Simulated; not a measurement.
C2H4ClFSi, SMILES `F[C@H]1[SiH2][C@@H]1Cl`. The species carries charge 0 and has multiplicity 1.

Z-matrix (Å, degrees):
```
C
Si 1 1.873
C 1 1.507 2 66.1
F 1 1.366 2 127.3 3 107.2
H 1 1.090 2 113.7 3 -106.6
H 2 1.476 1 116.6 3 109.1
H 2 1.476 1 121.8 3 -97.0
Cl 3 1.757 1 120.0 2 -123.3
H 3 1.089 1 111.8 2 104.1
```

(1) What are the harmonic wavenumbers in cm⁻¹ at PBE0-D4/def2-TZVP (finite differences of forces, unscaled)? (An estimate is asked.)

(2) Is this a minimum?

(3) Give the ideal-gas thermochemistry at 298.15 K and 1 bar (rigid rotor, harmonic oscillator; point group C1, symmetry number 1).

(4) And at 400, 500, 600, 800 and 1000 K?

Answers

(1) The calculation gave: 135, 236, 282, 333, 488, 544, 616, 677, 707, 823, 897, 944, 1008, 1092, 1142, 1237, 1383, 2265, 2295, 3128, 3147.

(2) Yes, all 21 modes are real.

(3) Zero-point energy 139.8 kJ/mol; H(298) − E = 157.9 kJ/mol; entropy 326.5 J/(mol·K), of which translation 167.5, rotation 115.1, vibration 43.8; G(298) − E = 60.5 kJ/mol.

(4) 
```json
{"T (K)": "400", "H − E (kJ/mol)": "168.7", "S (J/mol/K)": "357.6", "G − E (kJ/mol)": "25.6"}
{"T (K)": "500", "H − E (kJ/mol)": "181.0", "S (J/mol/K)": "385.1", "G − E (kJ/mol)": "-11.5"}
{"T (K)": "600", "H − E (kJ/mol)": "194.8", "S (J/mol/K)": "410.1", "G − E (kJ/mol)": "-51.3"}
{"T (K)": "800", "H − E (kJ/mol)": "225.1", "S (J/mol/K)": "453.6", "G − E (kJ/mol)": "-137.8"}
{"T (K)": "1000", "H − E (kJ/mol)": "258.2", "S (J/mol/K)": "490.5", "G − E (kJ/mol)": "-232.3"}
```

Wall-clock times of runs on this molecule (9 atoms): PBE0-D4/def2-TZVP relaxation, 34 s; PBE0-D4/def2-TZVP vibrational analysis, 2 min. They ran on 4 threads of Intel Xeon Platinum 8259CL (where recorded). Some hosts were shared, and the program was a development build.
